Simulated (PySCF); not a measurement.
Input of a response calculation (the driver script's job line, then coordinates in Å):

```
{"job": {"kind": "uv", "xc": "CAM-B3LYP", "basis": "def2-SVPD", "nstates": 8, "ntriplets": 3}, "charge": 0, "multiplicity": 1}
Si     2.345136     0.035425    -0.005439
C      0.704357     0.153447    -0.964110
C     -0.214812     1.256251    -0.397266
C     -0.756692     0.872648     0.937902
C     -1.530732    -0.199731     1.056771
C     -1.886195    -1.016356    -0.129540
As    -0.222067    -1.611685    -1.070039
H      2.071683    -0.290384     1.397137
H      3.176852    -1.007400    -0.619162
H      3.028676     1.332644    -0.089316
H      0.940132     0.430486    -2.001203
H     -1.048290     1.410817    -1.095938
H      0.339061     2.196094    -0.333274
H     -0.480295     1.466930     1.796189
H     -1.897270    -0.518996     2.023352
H     -2.487138    -1.887897     0.139317
H     -2.454516    -0.425578    -0.858197
H      0.363352    -2.190400     0.201160
```

Computed with PySCF 2.14.0, density-fitted response routines, TDDFT CAM-B3LYP/def2-SVPD, vertical, gas phase, core orbitals frozen in the response. Job line and output are in the format of a driver script around the code.

Task: Give the output.

Result: 
```
coarse grid: 66840 points
cycle   1  E = -2721.9608256110  dE =  6.093e-02  |g| = 3.547e-01  |ddm| = 6.544e+00
cycle   2  E = -2721.9740494779  dE = -1.322e-02  |g| = 2.930e-01  |ddm| = 1.155e+00
cycle   3  E = -2721.9908106514  dE = -1.676e-02  |g| = 5.575e-02  |ddm| = 5.392e-01
cycle   4  E = -2721.9915923101  dE = -7.817e-04  |g| = 2.154e-02  |ddm| = 1.547e-01
cycle   5  E = -2721.9917138862  dE = -1.216e-04  |g| = 6.094e-03  |ddm| = 5.023e-02
cycle   6  E = -2721.9917242035  dE = -1.032e-05  |g| = 1.605e-03  |ddm| = 1.436e-02
cycle   7  E = -2721.9917249919  dE = -7.884e-07  |g| = 5.610e-04  |ddm| = 4.223e-03
final grid: 140136 points
cycle   8  E = -2721.9917189607  dE = -1.555e-07  |g| = 6.491e-04  |ddm| = 1.162e-02
cycle   9  E = -2721.9917189086  dE =  5.210e-08  |g| = 8.013e-04  |ddm| = 2.732e-03
cycle  10  E = -2721.9917190679  dE = -1.593e-07  |g| = 6.248e-05  |ddm| = 1.353e-03
cycle  11  E = -2721.9917190690  dE = -1.105e-09  |g| = 2.171e-05  |ddm| = 1.645e-04
cycle  12  E = -2721.9917190692  dE = -2.156e-10  |g| = 7.415e-06  |ddm| = 1.115e-04
converged SCF energy = -2721.9917190692

Static polarisability (au): isotropic 111.872, principal 95.765 112.861 126.989

Singlet excitations
state   eV       nm        f      main configurations
  1   5.7772    214.6   0.04473   H->L 0.84
  2   6.0252    205.8   0.05279   H->L+1 0.73, H->L+3 0.18
  3   6.2592    198.1   0.13464   H->L+2 0.59, H->L+3 0.13, H->L+1 0.10
  4   6.5674    188.8   0.03014   H-1->L 0.27, H->L+3 0.24, H->L+4 0.14
  5   6.7180    184.6   0.04819   H-1->L 0.62, H->L+3 0.10
  6   6.8327    181.5   0.01593   H->L+6 0.44, H-1->L+1 0.40
  7   7.0935    174.8   0.03605   H-1->L+2 0.27, H->L+5 0.23, H-1->L+1 0.11
  8   7.1544    173.3   0.01240   H-1->L+1 0.28, H->L+5 0.26, H->L+6 0.21

Triplet excitations (Tamm-Dancoff, eV): 4.1130 5.0308 5.3076
```

The structure is a single GFN2-xTB conformer in the gas phase; no vibrational or solvent corrections. The CAM-B3LYP/def2-SVPD calculation is non-relativistic and has no spin–orbit coupling, an omission that weighs most on arsenic.

The SCF starts on a coarse grid; the energy jumps when the final grid takes over, and dE counts afresh there. H and L stand for HOMO and LUMO.

Time and hardware: the TDDFT CAM-B3LYP/def2-SVPD run behind this (18 atoms in its input) needed 2.7 min on one thread of Arm Neoverse N1, with a peak memory of 1.2 GiB. The host was shared, so the time is rough.
